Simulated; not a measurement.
Db V, configuration [Rn] 5f14 7p1 (not the ground configuration). Calculated with a radial shooting solver on a logarithmic mesh with Libxc functionals: Dirac Kohn-Sham, PBE, spin-unpolarised, spherical densities, point nucleus; open shells fill j = l - 1/2 first.

Spin-orbit splittings of the eigenvalues, e(l+1/2) - e(l-1/2), with zeta = 2 splitting/(2l+1) and mean radii in bohr:

shell,occ.,splitting (eV),zeta (eV),<r> j=l-1/2,<r> j=l+1/2
2p,6,7594,5062,0.03589,0.04810
3p,6,1810,1206,0.1111,0.1328
3d,10,331.8,132.7,0.1136,0.1197
4p,6,501.9,334.6,0.2530,0.2937
4d,10,85.87,34.35,0.2862,0.2974
4f,14,24.52,7.006,0.2782,0.2835
5p,6,135.6,90.40,0.5283,0.6121
5d,10,19.67,7.869,0.6600,0.6873
5f,14,3.365,0.9614,0.8796,0.9036
6p,6,23.75,15.83,1.205,1.440
6d,0,1.988,0.7952,1.877,1.963
6f,0,0.1412,0.04033,3.533,3.573
7p,1,4.420,2.947,2.808,3.213

Timing: the run behind this took 0.31 s on one thread (processor not recorded).
